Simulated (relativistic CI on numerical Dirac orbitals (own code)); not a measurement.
Radial Dirac CI calculation of Lv+.

Command:

```sh
python run_levels.py task.json out
```

Input:

```
atom Lv  Z=116  charge=1  electrons=115
nucleus A=293  rms_radius_fm=6.1226
hamiltonian dirac-coulomb  breit=on  qed=on  c_scale=1
orbitals kli  potential=per-configuration
slater_scale 1
correlation none
mixing on
grid step=0.0125 r_max=590.7
scf mixing=0.4 start=green max_iterations=150 tolerance=2e-08 node_fill=0.05
configurations
  [Rn] 5f14 6d10 7s2 7p3
  [Rn] 5f14 6d10 7s2 7p2 7d
  [Rn] 5f14 6d10 7s2 7p2 8s
end
```

Output:

```
SCF 1: [Rn] 5f14 6d10 7s2 7p3
 iter      energy (Ha)   residual   last orbital (Ha)
    1    -52154.246327   3.33e+00     -0.79951
    2    -52198.062164   1.59e+00     -0.51794
    3    -52204.680342   6.20e-01     -0.48807
    4    -52205.942509   6.51e-02     -0.51182
    5    -52205.946689   2.67e-02     -0.50220
    6    -52205.955919   1.10e-02     -0.50099
    7    -52205.959263   2.54e-03     -0.50370
    8    -52205.958806   1.51e-04     -0.50308
    9    -52205.958828   1.53e-04     -0.50306
   10    -52205.958856   6.82e-07     -0.50311
   11    -52205.958856   9.98e-07     -0.50311
   12    -52205.958856   4.81e-09     -0.50311
SCF 2: [Rn] 5f14 6d10 7s2 7p2 7d
 iter      energy (Ha)   residual   last orbital (Ha)
    1    -52154.397209   3.33e+00     -0.29176
    2    -52197.671192   1.59e+00     -0.22388
    3    -52204.308388   6.21e-01     -0.21811
    4    -52205.566750   5.96e-02     -0.22318
    5    -52205.562492   5.02e-02     -0.21843
    6    -52205.579706   1.49e-02     -0.21942
    7    -52205.584205   4.08e-03     -0.22027
    8    -52205.583548   2.45e-04     -0.22005
    9    -52205.583525   3.71e-05     -0.22004
   10    -52205.583531   4.86e-06     -0.22003
   11    -52205.583531   4.62e-07     -0.22003
   12    -52205.583531   5.82e-08     -0.22003
   13    -52205.583531   1.63e-08     -0.22003
SCF 3: [Rn] 5f14 6d10 7s2 7p2 8s
 iter      energy (Ha)   residual   last orbital (Ha)
    1    -52154.548113   3.33e+00     -0.39866
    2    -52197.756736   1.59e+00     -0.32097
    3    -52204.416872   6.16e-01     -0.31118
    4    -52205.660733   6.11e-02     -0.31792
    5    -52205.660680   2.80e-02     -0.31326
    6    -52205.672894   1.33e-02     -0.31350
    7    -52205.677111   4.40e-03     -0.31455
    8    -52205.676387   3.65e-04     -0.31426
    9    -52205.676297   2.16e-04     -0.31422
   10    -52205.676340   2.38e-06     -0.31424
   11    -52205.676339   2.87e-07     -0.31424
   12    -52205.676339   8.81e-09     -0.31424
orbital energies (Ha): 6s -7.2919  6p1/2 -5.6702  6p3/2 -3.3871  6d3/2 -1.4660  6d5/2 -1.2633  7s -1.1624  7p1/2 -0.7670  7p3/2 -0.5031
configuration averages (Ha): Dirac-Coulomb, Breit, QED
  7p3                         -52205.958856   92.090545   64.570535
  7p2 7d                      -52205.583531   92.089269   64.570381
  7p2 8s                      -52205.676339   92.089597   64.570843
levels: no., configuration, term, J, E (cm-1), weight
   1 7p3                    2P*  3/2              0.0  0.45
   2 7p2 8s                 4P   1/2          37169.6  0.51
   3 7p3                    4S*  3/2          54581.6  0.53
   4 7p2 7d                 2D   3/2          54739.2  0.38
   5 7p2 7d                 2D   5/2          57420.7  0.31
   6 7p3                    2D*  5/2          60794.4  1.00
   7 7p3                    2P*  1/2          69576.8  1.00
   8 7p2 8s                 4P   3/2          94021.4  0.89
   9 7p2 8s                 2P   1/2          97574.0  0.63
  10 7p2 8s                 2D   5/2          99192.1  0.60
  11 7p2 8s                 2D   3/2         101871.3  0.55
  12 7p2 7d                 2P   3/2         113010.4  0.47
  13 7p2 7d                 4F   7/2         113165.9  0.51
  14 7p2 7d                 4F   5/2         113866.5  0.55
lowest total energy -52049.580959 Ha
end: converged
```

Against the reference input this run has: end of the grid at 590.7 bohr. The reference run ends at -52049.580959 Ha with Breit and QED terms. The change (end of the grid at 590.7 bohr) leaves the energy and the levels as they were.

With so few configurations and no correlation, terms lie too far apart (by 10 to 50 % or more near neutrality), their order can be wrong, and levels of other configurations are missing.
